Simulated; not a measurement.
Consider the ligand exchange at the Sn–O bond: `C[O][Sn][Cl]` + CH₃SH → `C[S][Sn][Cl]` + CH₃OH.

Calculated with an electronic-structure code (gas phase, PBE0-D4/def2-TZVP geometries, no zero-point term in ΔE). CBS: MP2 limit from def2 TZ/QZ plus the TZ coupled-cluster correction, frozen cores. This one scheme is used for every species. Functionals use def2-TZVPP. def2 core potentials past Kr. For Sn outer-core shells are correlated without core-valence functions, which leaves a few kJ/mol of doubt a bond. Each species was taken in one conformer, which may not be the lowest.

Problem. Is it downhill or uphill in electronic energy at CCSD(T)/CBS, and by how much? (Estimate.)

Solution. The program gave: Downhill: ΔE = -23.9 kJ/mol.

Problem. What do these levels give: PBE-D4, r2SCANh-D4, CAM-B3LYP-D4, ωB97X-V, revPBE, BLYP, r2SCAN, BHLYP, HF/def2-SVP, MP2/def2-SVP, CCSD/def2-SVP, MP2/CBS(def2)? (Estimate.)

Solution. The calculation gave: PBE-D4 -30.5, r2SCANh-D4 -28.2, CAM-B3LYP-D4 -16.9, ωB97X-V -17.0, revPBE -27.3, BLYP -18.2, r2SCAN -25.8, BHLYP -22.6, HF/def2-SVP -26.5, MP2/def2-SVP -20.4, CCSD/def2-SVP -20.3, MP2/CBS(def2) -26.4 kJ/mol.

Largest T1 diagnostic among the species: 0.017.

Leaving LDA and LC-ωPBE aside and taking each functional with its dispersion term where it has one, the values, not all of them listed here, spread over 17.7 kJ/mol, from HSE06-D4 to CAM-B3LYP-D4. From BLYP to BHLYP (50 % exact exchange), in def2-TZVPP and without D4, ΔE moves by −4.4 kJ/mol. The D4 term adds −3.8 kJ/mol with B3LYP and −2.1 kJ/mol with PBE0; it sums over pairs of atoms, weighted by their polarisabilities, and B3LYP, whose exchange is more repulsive, gets the larger term.

B3LYP here is the variant with VWN-RPA as its local correlation; programs differ in this.

Wall-clock times of runs on species here (6 to 7 atoms): PBE0-D4/def2-TZVPP single point (4 runs), 0.35 to 7.5 s each; CAM-B3LYP-D4/def2-TZVPP single point (4 runs), 0.45 to 9.6 s each; wB97X-V/def2-TZVPP single point (4 runs), 0.9 to 16 s each; PBE0-D4/def2-TZVP vibrational analysis (3 runs), 7.5 to 77 s each. They ran on 2 to 4 threads of Intel Xeon 6975P-C or Intel Xeon Platinum 8259CL (where recorded). Some hosts were shared with other jobs. The program was a development build.
